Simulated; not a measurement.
Rh, configuration [Kr] 4d7 5s1 6s1 (not the ground configuration).

Method: Dirac Kohn-Sham, PBE, spin-unpolarised, spherical densities, finite nucleus; open shells fill j = l - 1/2 first; Fermi nuclear charge, rms radius 4.4945 fm; computed with a radial shooting solver on a logarithmic mesh with Libxc functionals.

Energy parts (eV):
part                       energy
total                 -130196.808
kinetic                135733.100
electron-nucleus      -314859.866
Hartree                 52698.261
exchange-correlation    -3768.303

Orbitals (lengths in bohr, moments of r in powers of bohr; r(max) is where P^2 peaks):
| orbital | occ. | eigenvalue (eV) | <r^4> | r(max) |
|---|---|---|---|---|
| 1s1/2 | 2 | -23033.48 | 5.367e-06 | 0.02117 |
| 2s1/2 | 2 | -3345.589 | 0.0009678 | 0.1199 |
| 2p1/2 | 2 | -3098.198 | 0.0006352 | 0.09294 |
| 2p3/2 | 4 | -2953.585 | 0.0007234 | 0.09702 |
| 3s1/2 | 2 | -604.6134 | 0.04694 | 0.3516 |
| 3p1/2 | 2 | -507.7879 | 0.04726 | 0.3383 |
| 3p3/2 | 4 | -482.9083 | 0.05251 | 0.3479 |
| 3d3/2 | 4 | -311.5136 | 0.04998 | 0.2898 |
| 3d5/2 | 6 | -306.6069 | 0.05169 | 0.2926 |
| 4s1/2 | 2 | -90.4588 | 1.770 | 0.8812 |
| 4p1/2 | 2 | -60.9823 | 2.574 | 0.9267 |
| 4p3/2 | 4 | -57.0463 | 2.891 | 0.9512 |
| 4d3/2 | 4 | -13.2960 | 13.86 | 1.126 |
| 4d5/2 | 3 | -12.8642 | 14.66 | 1.137 |
| 5s1/2 | 1 | -8.6156 | 147.5 | 2.451 |
| 6s1/2 | 1 | -1.4839 | 9286 | 7.795 |

The highest occupied level is 6s1/2 at -1.484 eV. Summed over all electrons, <r^2> = 121.9 bohr^2, which gives a Langevin (diamagnetic) susceptibility term of -96.5 x 10^-6 cm^3/mol. The density falls to 0.001 e/bohr^3 at r = 4.10 bohr.

The calculation behind this took 0.14 s of wall time on one thread (processor not recorded).
